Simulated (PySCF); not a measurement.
# Finite-field polarisability of Ne²⁺ (neon, charge +2)

[He] 2s2 2p4, high-spin 3P determinant. All numbers are calculated (PySCF 2.14, the spin-free X2C one-electron Hamiltonian (Gaussian nucleus), in aug-cc-pCVTZ-DK with one added diffuse shell each of s, p, d, f type (8s7p5d3f, 75 functions)). Frozen: 1s2. Energy changes in a uniform field (μhartree):

```tsv
axis	F (au)	HF	MP2	CCSD	CCSD(T)
x	0.015	-101.691	-102.090	-101.966	-102.070
x	0.03	-406.779	-408.380	-407.888	-408.301
y	0.017	-99.129	-101.818	-102.190	-102.398
y	0.034	-396.594	-407.361	-408.851	-409.683
```

By symmetry the remaining axis equals x.

Task: Derive α along x at CCSD(T) from the two fields.

Result: With ΔE = −αF²/2 − γF⁴/24, α = −(16 ΔE(F) − ΔE(2F))/(6F²) = 0.9073 bohr³.

Task: And the mean polarisability at each level?

Result: The components xx, yy, zz at CCSD(T) are 0.9073, 0.7086, 0.9073, the third axis being equal by symmetry to one of the two computed. Means: HF 0.8313, MP2 0.8398, CCSD 0.8400, CCSD(T) 0.8410 bohr³.
